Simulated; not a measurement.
Reactions of C2H4OSe (`CC(=O)[SeH]`).

Calculated with an electronic-structure code (gas phase, PBE0-D4/def2-TZVP geometries, no zero-point term in ΔE). CCSD(T)/CBS adds triple-zeta CCSD(T) − MP2 to the extrapolated MP2 energy (def2 sets, frozen cores). This one scheme is used for every species, atoms too. DFT in def2-TZVPP. Open shells (•) are unrestricted, without spin–orbit coupling. Spin–orbit coupling would lower the free atoms: a little for C, O; clearly for Se. Elements past krypton have def2 core potentials. Bonds to Ge, In, Se are less sure, by a few kJ/mol each and by 10 to 20 or more in all where they break to atoms, as the def2 sets lack core-valence functions. Scalar relativity is left out up to krypton. One conformer a species, not always the lowest.

| reaction | CCSD/CBS(def2) (kcal/mol) | r2SCAN-D4 (kcal/mol) | B2PLYP (kcal/mol) |
| --- | --- | --- | --- |
| `CC(=O)[SeH]` + `C[SiH]1CO1` → `C[Si]1([SeH])CO1` + `CC=O` | -19.9 | -16.1 | -17.2 |
| `CC(=O)[SeH]` + `[CH3][GeH2][SeH]` → `[CH3][GeH2][Se]C` + `O=C[SeH]` | 9.6 | 10.0 | 9.2 |
| `CC(=O)[SeH]` + `N[SiH2]C(=O)O` → `O=C(O)[SiH2][SeH]` + `CC(N)=O` | -10.7 | -10.7 | -9.7 |
| `CC(=O)[SeH]` → 2 C• + 4 H• + O• + Se• | 712.3 | 733.1 | 719.9 |
| `CC(=O)[SeH]` → `[CH2]` (triplet) + `O=C[SeH]` | 109.2 | 106.7 | 109.2 |
| `CC(=O)[SeH]` + `CCC(C)(C)O` → `CCC(C)(C)OC(C)=O` + H₂Se | -9.5 | -9.1 | -8.7 |
| `CC(=O)[SeH]` + `O=[CH][InH2]` → `O=C[SeH]` + `C[C](=O)[InH2]` | -1.7 | -2.7 | -2.5 |
| `CC(=O)[SeH]` + `F[SiH](F)[SeH]` → `F[Si](F)([SeH])[SeH]` + `CC=O` | -17.4 | -14.2 | -14.7 |
| `CC(=O)[SeH]` + PH₃ → `P[SeH]` + `CC=O` | -5.8 | -2.0 | -3.9 |
| `CC(=O)[SeH]` → `C1OC[Se]1` | 31.1 | 36.6 | 34.8 |

Task: Give the CCSD(T)/CBS values in the same order. (An estimate is asked.)

Result: The calculation gave: -19.1, 9.3, -10.0, 727.1, 111.9, -9.2, -2.0, -16.5, -4.7, 31.6 kcal/mol.

Largest T1 diagnostic: 0.018, for `C[C](=O)[InH2]`.

Wall times of runs on species here (3 to 23 atoms): PBE0-D4/def2-TZVPP single point (21 runs), 0.5 to 23 s each on 2 to 5 threads, plus one NVIDIA H100 GPU for 2 of the runs; PBE0-D4/def2-TZVP vibrational analysis (16 runs), 1.9 s to 7.1 min each on 2 to 4 threads. They ran on various AMD EPYC, Arm Neoverse and Intel Xeon processors (where recorded). Some hosts and some GPUs were shared, so the times are rough. The program was a development build.
